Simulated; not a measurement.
Energy profile

The step: C₂H₇AlO ([CH3][Al]([CH3])[OH]) + H₂ → C₂H₇Al ([CH3][AlH][CH3]) + H₂O (still joined by a long Al–O bond); bonds formed: Al1–H6, O2–H5; bonds broken: H5–H6; bonds weakened to dative contacts: Al1–O2 (atoms numbered as in the saddle structure below).

Al1  (0.053, 0.040, 0.174)
O2  (1.938, 0.002, 0.240)
C3  (-0.754, -1.627, 0.774)
C4  (-0.614, 1.140, -1.296)
H5  (1.450, 0.717, 1.092)
H6  (0.538, 1.054, 1.558)
H7  (2.441, 0.507, -0.405)
H8  (-0.844, -2.341, -0.051)
H9  (-0.164, -2.106, 1.560)
H10  (-1.762, -1.469, 1.169)
H11  (-0.042, 2.063, -1.432)
H12  (-0.582, 0.591, -2.244)
H13  (-1.658, 1.428, -1.138)
(Å)

Electronic energies by CCSD(T) at an estimated basis limit (MP2 extrapolated from triple and quadruple zeta, plus CCSD(T) − MP2 in triple zeta), on PBE0-D4/def2-TZVP structures; C2H9AlO, closed shell; no counterpoise correction. Computed with an electronic-structure code (basis: def2-TZVPP and def2-QZVPP); correlated methods freeze the cores. Extrapolation: Hartree–Fock as exp(−7.88 √X), correlation as X^−2.97.

Task: Give the profile in kcal/mol, counted from the separated reactants. (Judge from chemistry; the value comes from the calculation.)

Result: The calculation gives:
```
                                                                                                                               point  kcal/mol
separated: C2H7AlO (linked as [CH3][Al]([CH3])[OH]; Al1, O2, C3, C4, H7, H8, H9, H10, H11, H12, H13; singlet) + H2 (H5, H6; singlet)      0.00
                                                                                                                     start structure     -1.29
                                                                                                                              saddle     25.77
                                                                                                                       end structure     11.71
     separated: C2H7Al (linked as [CH3][AlH][CH3]; Al1, C3, C4, H6, H8, H9, H10, H11, H12, H13; singlet) + H2O (O2, H5, H7; singlet)     30.21
```

T1 diagnostic: at most 0.011.

For scale, one of the runs: CCSD(T)/def2-TZVPP, 261 basis functions, launched by `dft run in.yaml --threads 4 --pin off --events-out ev --progress --plain --max-ram 9574MiB`. The run took 110 s on 4 CPU threads of an Arm Neoverse V1 (shared host), with 6.1 GiB of host memory at its peak.
